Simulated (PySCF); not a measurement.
InAt at PBE

Computed with PBE; PySCF, scalar-relativistic core potentials, basis sets In def2-SVPD with ECP28, At def2-SVPD with ECP60.

```json
{
 "state": "¹Σ⁺ (singlet), closed shell",
 "bond length": "2.901 Å",
 "harmonic wavenumber": "146 cm⁻¹",
 "force constant": "0.937 mdyn/Å",
 "rotational constant Be": "0.02697 cm⁻¹",
 "anharmonicity ωexe": "0.262 cm⁻¹",
 "vibration–rotation constant αe": "6.94e-05 cm⁻¹",
 "well depth De to In + At": "3.54 eV",
 "dissociation energy D0": "3.53 eV",
 "HOMO–LUMO gap": "3.15 eV",
 "bond order (Mayer)": "1.12",
 "dipole moment (positive dipole means In(−)At(+))": "-3.41 D"
}
```

Spin–orbit coupling is left out, which matters for elements this heavy, above all for dissociation energies.
